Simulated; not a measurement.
Method: B3LYP-D3(BJ)/def2-TZVP. In this run the bonds changed from the drawn structure B1=BNB1. No frequencies were computed at this level; a stability line speaks of the orbitals, not of the geometry.

Input:
```yaml
crystal:
  periodic: [false, false, false]
  atoms:
    - { symbol: B, position_ang: [0.076278, -1.510739, 0.041256] }
    - { symbol: B, position_ang: [-1.296705, -0.872107, -0.072989] }
    - { symbol: N, position_ang: [-0.516696, 0.568503, -0.050788] }
    - { symbol: B, position_ang: [0.814371, -0.075783, 0.060545] }
    - { symbol: H, position_ang: [-0.997641, 1.498014, -0.10751] }
    - { symbol: H, position_ang: [1.920394, 0.392111, 0.129486] }
basis:
  gaussian: { orbitals: def2-tzvp }
hamiltonian:
  xc: b3lyp
  dispersion: d3bj
relax:
  max_steps: 150
```

Output:

```
WARN dft: RAYON_NUM_THREADS=2 ignored (pool sized by the plan → 2); use --threads N
Functional definition: B3LYP
750 factors; their error is unknown
mean field evaluation 1: about -3533.4427 eV, gradient 7.1e1 eV
mean field evaluation 2: about -3469.7731 eV, gradient 1.5e2 eV
mean field evaluation 4: about -3539.3234 eV, gradient 4.6e1 eV
mean field evaluation 8: about -3546.0266 eV, gradient 8.8e0 eV
mean field evaluation 16: about -3546.3234 eV, gradient 1.4e-1 eV
mean field evaluation 32: about -3546.3198 eV, gradient 1.0e-3 eV
mean field evaluation 64: about -3546.0014 eV, gradient 5.6e0 eV
mean field -3546.31982456 eV, -130.3248497708 hartree, gradient 5.3e-7 eV, S^2 0.000000; 3 other end points of the search recorded, 0 dependent functions left out
reference -3546.32004372 eV, -130.3248578248 hartree; 12, 12 occupied and 124, 124 virtual orbitals, 750 factors
relax step   1: F+E_penalty+E_count = -3546.52523271 eV  Δ(F+E_penalty+E_count) = +0.000e0 eV  max|allowed force component| = 3.105e0 eV/Å  Δτ_max = 0.0000 Å  (244 SCF iters, accepted)
these checks for a lower state are left out or cut short: starts, cluster_reference, orbital_swaps, neighbouring_geometries, increment
750 factors; their error is unknown
mean field -3547.01323898 eV, -130.3503322807 hartree, gradient 1.5e-5 eV, S^2 0.000000; 1 other end points of the search recorded, 0 dependent functions left out
reference -3547.01345806 eV, -130.3503403316 hartree; 12, 12 occupied and 124, 124 virtual orbitals, 750 factors
relax step   2: F+E_penalty+E_count = -3547.21916183 eV  Δ(F+E_penalty+E_count) = -6.939e-1 eV  max|allowed force component| = 2.322e0 eV/Å  Δτ_max = 0.1961 Å  (63 SCF iters, accepted)
these checks for a lower state are left out or cut short: starts, cluster_reference, orbital_swaps, neighbouring_geometries, increment
750 factors; their error is unknown
mean field -3547.54926836 eV, -130.3700309970 hartree, gradient 2.3e-5 eV, S^2 0.000000; 0 other end points of the search recorded, 0 dependent functions left out
reference -3547.54949174 eV, -130.3700392060 hartree; 12, 12 occupied and 124, 124 virtual orbitals, 750 factors
relax step   3: F+E_penalty+E_count = -3547.75025818 eV  Δ(F+E_penalty+E_count) = -5.311e-1 eV  max|allowed force component| = 2.729e0 eV/Å  Δτ_max = 0.1943 Å  (50 SCF iters, accepted)
these checks for a lower state are left out or cut short: starts, cluster_reference, orbital_swaps, neighbouring_geometries, increment
750 factors; their error is unknown
mean field evaluation 96: about -3548.0313 eV, gradient 2.6e-1 eV
mean field -3548.03111960 eV, -130.3877387033 hartree, gradient 1.8e-5 eV, S^2 0.000000; 0 other end points of the search recorded, 0 dependent functions left out
reference -3548.03134349 eV, -130.3877469312 hartree; 12, 12 occupied and 124, 124 virtual orbitals, 750 factors
relax step   4: F+E_penalty+E_count = -3548.22284568 eV  Δ(F+E_penalty+E_count) = -4.726e-1 eV  max|allowed force component| = 3.706e0 eV/Å  Δτ_max = 0.1989 Å  (47 SCF iters, accepted)
these checks for a lower state are left out or cut short: starts, cluster_reference, orbital_swaps, neighbouring_geometries, increment
750 factors; their error is unknown
mean field -3548.27221003 eV, -130.3965986134 hartree, gradient 1.6e-5 eV, S^2 0.000000; 0 other end points of the search recorded, 0 dependent functions left out
reference -3548.27243873 eV, -130.3966070178 hartree; 12, 12 occupied and 124, 124 virtual orbitals, 750 factors
relax step   5: F+E_penalty+E_count = -3548.45988282 eV  Δ(F+E_penalty+E_count) = -2.370e-1 eV  max|allowed force component| = 1.367e0 eV/Å  Δτ_max = 0.1510 Å  (40 SCF iters, accepted)
these checks for a lower state are left out or cut short: starts, cluster_reference, orbital_swaps, neighbouring_geometries, increment
750 factors; their error is unknown
mean field -3548.45060027 eV, -130.4031543338 hartree, gradient 1.7e-5 eV, S^2 0.000000; 0 other end points of the search recorded, 0 dependent functions left out
reference -3548.45082489 eV, -130.4031625882 hartree; 12, 12 occupied and 124, 124 virtual orbitals, 750 factors
relax step   6: F+E_penalty+E_count = -3548.63783231 eV  Δ(F+E_penalty+E_count) = -1.779e-1 eV  max|allowed force component| = 9.326e-1 eV/Å  Δτ_max = 0.1982 Å  (41 SCF iters, accepted)
these checks for a lower state are left out or cut short: starts, cluster_reference, orbital_swaps, neighbouring_geometries, increment
750 factors; their error is unknown
mean field -3548.45859325 eV, -130.4034480704 hartree, gradient 1.4e-5 eV, S^2 0.000000; 0 other end points of the search recorded, 0 dependent functions left out
reference -3548.45882027 eV, -130.4034564131 hartree; 12, 12 occupied and 124, 124 virtual orbitals, 750 factors
relax step   7: F+E_penalty+E_count = -3548.64613987 eV  Δ(F+E_penalty+E_count) = -8.308e-3 eV  max|allowed force component| = 3.776e-1 eV/Å  Δτ_max = 0.1368 Å  (41 SCF iters, accepted)
these checks for a lower state are left out or cut short: starts, cluster_reference, orbital_swaps, neighbouring_geometries, increment
750 factors; their error is unknown
mean field evaluation 128: about -3548.4928 eV, gradient 3.0e-1 eV
mean field -3548.49262075 eV, -130.4046985580 hartree, gradient 1.7e-5 eV, S^2 0.000000; 0 other end points of the search recorded, 0 dependent functions left out
reference -3548.49284540 eV, -130.4047068138 hartree; 12, 12 occupied and 124, 124 virtual orbitals, 750 factors
relax step   8: F+E_penalty+E_count = -3548.67927650 eV  Δ(F+E_penalty+E_count) = -3.314e-2 eV  max|allowed force component| = 3.926e-1 eV/Å  Δτ_max = 0.1239 Å  (43 SCF iters, accepted)
these checks for a lower state are left out or cut short: starts, cluster_reference, orbital_swaps, neighbouring_geometries, increment
750 factors; their error is unknown
mean field -3548.50374383 eV, -130.4051073237 hartree, gradient 2.0e-5 eV, S^2 0.000000; 0 other end points of the search recorded, 0 dependent functions left out
reference -3548.50396951 eV, -130.4051156171 hartree; 12, 12 occupied and 124, 124 virtual orbitals, 750 factors
relax step   9: F+E_penalty+E_count = -3548.69056998 eV  Δ(F+E_penalty+E_count) = -1.129e-2 eV  max|allowed force component| = 1.287e-1 eV/Å  Δτ_max = 0.0382 Å  (34 SCF iters, accepted)
these checks for a lower state are left out or cut short: starts, cluster_reference, orbital_swaps, neighbouring_geometries, increment
750 factors; their error is unknown
mean field -3548.50590009 eV, -130.4051865647 hartree, gradient 1.7e-5 eV, S^2 0.000000; 0 other end points of the search recorded, 0 dependent functions left out
reference -3548.50612564 eV, -130.4051948533 hartree; 12, 12 occupied and 124, 124 virtual orbitals, 750 factors
relax step  10: F+E_penalty+E_count = -3548.69267208 eV  Δ(F+E_penalty+E_count) = -2.102e-3 eV  max|allowed force component| = 7.845e-2 eV/Å  Δτ_max = 0.0109 Å  (37 SCF iters, accepted)
these checks for a lower state are left out or cut short: starts, cluster_reference, orbital_swaps, neighbouring_geometries, increment
750 factors; their error is unknown
mean field -3548.50812157 eV, -130.4052682026 hartree, gradient 2.2e-5 eV, S^2 0.000000; 0 other end points of the search recorded, 0 dependent functions left out
reference -3548.50834704 eV, -130.4052764884 hartree; 12, 12 occupied and 124, 124 virtual orbitals, 750 factors
relax step  11: F+E_penalty+E_count = -3548.69467709 eV  Δ(F+E_penalty+E_count) = -2.005e-3 eV  max|allowed force component| = 1.046e-1 eV/Å  Δτ_max = 0.0357 Å  (34 SCF iters, accepted)
these checks for a lower state are left out or cut short: starts, cluster_reference, orbital_swaps, neighbouring_geometries, increment
750 factors; their error is unknown
mean field evaluation 160: about -3548.5018 eV, gradient 6.3e-3 eV
mean field -3548.50179442 eV, -130.4050356842 hartree, gradient 1.3e-5 eV, S^2 0.000000; 0 other end points of the search recorded, 0 dependent functions left out
reference -3548.50201911 eV, -130.4050439414 hartree; 12, 12 occupied and 124, 124 virtual orbitals, 750 factors
relax step  12: F+E_penalty+E_count = -3548.68855076 eV  Δ(F+E_penalty+E_count) = +6.126e-3 eV  max|allowed force component| = 3.455e-1 eV/Å  Δτ_max = 0.0256 Å  (35 SCF iters, rejected (line search))
these checks for a lower state are left out or cut short: starts, cluster_reference, orbital_swaps, neighbouring_geometries, increment
750 factors; their error is unknown
mean field -3548.50847208 eV, -130.4052810835 hartree, gradient 1.4e-5 eV, S^2 0.000000; 0 other end points of the search recorded, 0 dependent functions left out
reference -3548.50869739 eV, -130.4052893636 hartree; 12, 12 occupied and 124, 124 virtual orbitals, 750 factors
relax step  13: F+E_penalty+E_count = -3548.69507141 eV  Δ(F+E_penalty+E_count) = -3.943e-4 eV  max|allowed force component| = 1.067e-1 eV/Å  Δτ_max = 0.0128 Å  (35 SCF iters, accepted)
these checks for a lower state are left out or cut short: starts, cluster_reference, orbital_swaps, neighbouring_geometries, increment
750 factors; their error is unknown
mean field -3548.50849455 eV, -130.4052819092 hartree, gradient 1.4e-5 eV, S^2 0.000000; 0 other end points of the search recorded, 0 dependent functions left out
reference -3548.50872005 eV, -130.4052901963 hartree; 12, 12 occupied and 124, 124 virtual orbitals, 750 factors
relax step  14: F+E_penalty+E_count = -3548.69519066 eV  Δ(F+E_penalty+E_count) = -1.193e-4 eV  max|allowed force component| = 6.105e-2 eV/Å  Δτ_max = 0.0106 Å  (36 SCF iters, accepted)
these checks for a lower state are left out or cut short: starts, cluster_reference, orbital_swaps, neighbouring_geometries, increment
750 factors; their error is unknown
mean field -3548.50899215 eV, -130.4053001957 hartree, gradient 1.5e-5 eV, S^2 0.000000; 0 other end points of the search recorded, 0 dependent functions left out
reference -3548.50921748 eV, -130.4053084766 hartree; 12, 12 occupied and 124, 124 virtual orbitals, 750 factors
relax step  15: F+E_penalty+E_count = -3548.69560694 eV  Δ(F+E_penalty+E_count) = -4.163e-4 eV  max|allowed force component| = 2.635e-2 eV/Å  Δτ_max = 0.0085 Å  (38 SCF iters, accepted)
these checks for a lower state are left out or cut short: starts, cluster_reference, orbital_swaps, neighbouring_geometries, increment
750 factors; their error is unknown
mean field -3548.50901326 eV, -130.4053009716 hartree, gradient 1.4e-5 eV, S^2 0.000000; 0 other end points of the search recorded, 0 dependent functions left out
reference -3548.50923862 eV, -130.4053092532 hartree; 12, 12 occupied and 124, 124 virtual orbitals, 750 factors
relax step  16: F+E_penalty+E_count = -3548.69563413 eV  Δ(F+E_penalty+E_count) = -2.719e-5 eV  max|allowed force component| = 9.175e-3 eV/Å  Δτ_max = 0.0016 Å  (39 SCF iters, accepted)
750 factors; their error is unknown
mean field evaluation 192: about -3548.5105 eV, gradient 1.7e-4 eV
mean field -3548.50901326 eV, -130.4053009716 hartree, gradient 1.4e-5 eV, S^2 0.000000; 1 other end points of the search recorded, 0 dependent functions left out
reference -3548.50923862 eV, -130.4053092532 hartree; 12, 12 occupied and 124, 124 virtual orbitals, 750 factors
Total energy: -3548.69585948 eV, -130.4121674436 hartree
Atom 0 at     0.117188    -1.713195    -0.334438 Å, force     0.000256    -0.000939     0.001141 eV/Å
Atom 1 at    -0.944007    -0.671980     0.271657 Å, force    -0.007319    -0.008013    -0.000192 eV/Å
Atom 2 at    -0.604942     0.641405     0.037970 Å, force     0.003499     0.009175     0.001993 eV/Å
Atom 3 at     0.662397    -0.087116     0.109583 Å, force     0.005216     0.003312    -0.003397 eV/Å
Atom 4 at    -0.981678     1.490037    -0.357384 Å, force    -0.001427    -0.002253    -0.000520 eV/Å
Atom 5 at     1.751041     0.340848     0.272612 Å, force    -0.000225    -0.001281     0.000975 eV/Å
Dipole moment:    -0.216945     0.710121     0.274658 e Å
```

Cost: roughly 110 core-seconds.
